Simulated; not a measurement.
Values are calculated unless marked as measured or tabulated.
Eu II, configuration [Xe] 4f7 6s1.

Code: a radial shooting solver on a logarithmic mesh with Libxc functionals. Model: scalar-relativistic Kohn-Sham, PBEsol, spin-polarised, spherical densities, point nucleus; open shells are filled with parallel spins first (spin-orbit coupling, left out, can overturn this in heavy ions).

Energy parts (hartree):
total: -10840.4025
kinetic: 11613.7600
electron-nucleus: -26415.8211
Hartree: 4200.1325
exchange-correlation: -238.4739

Orbitals (lengths in bohr, moments of r in powers of bohr; <r^-3> diverges for s and p1/2):
orbital,occ.,eigenvalue (hartree),<r>,<1/r>,<r^-3>
1s up,1,-1777.050,0.02232,70.22,-
1s down,1,-1777.050,0.02232,70.22,-
2s up,1,-291.9757,0.09514,16.27,-
2s down,1,-291.9735,0.09513,16.27,-
2p up,3,-260.1831,0.08391,15.23,10780
2p down,3,-260.1815,0.08391,15.23,10780
3s up,1,-64.41867,0.2498,5.958,-
3s down,1,-64.33285,0.2496,5.964,-
3p up,3,-54.52618,0.2482,5.609,2242
3p down,3,-54.44084,0.2480,5.616,2247
3d up,5,-41.28857,0.2261,5.324,303.5
3d down,5,-41.22266,0.2258,5.330,304.3
4s up,1,-13.01534,0.5664,2.507,-
4s down,1,-12.81140,0.5663,2.507,-
4p up,3,-9.76226,0.5999,2.304,497.2
4p down,3,-9.55878,0.5998,2.304,496.7
4d up,5,-5.23236,0.6547,2.024,55.91
4d down,5,-5.02972,0.6553,2.022,55.78
5s up,1,-1.90932,1.373,0.9652,-
5s down,1,-1.79186,1.396,0.9458,-
5p up,3,-1.13197,1.616,0.8091,66.27
5p down,3,-1.04162,1.650,0.7883,61.66
4f up,7,-0.38009,0.9481,1.424,6.915
6s up,1,-0.32921,3.786,0.3313,-
4f down,0,-0.20454,1.045,1.356,6.407

The highest occupied level is 6s up at -8.958 eV. For comparison, the ionisation energy in NIST's Atomic Spectra Database is 11.24 eV (semi-empirical). In exact Kohn-Sham theory the highest level is minus the ionisation energy, but local and semilocal functionals leave it too shallow, through self-interaction and a potential that decays too fast; potentials with the right tail come closer. Summed over all electrons, <r^2> = 56.57 bohr^2, which gives a Langevin (diamagnetic) susceptibility term of -44.8 x 10^-6 cm^3/mol.

The run behind this took 0.31 s of wall time on one thread (processor not recorded).
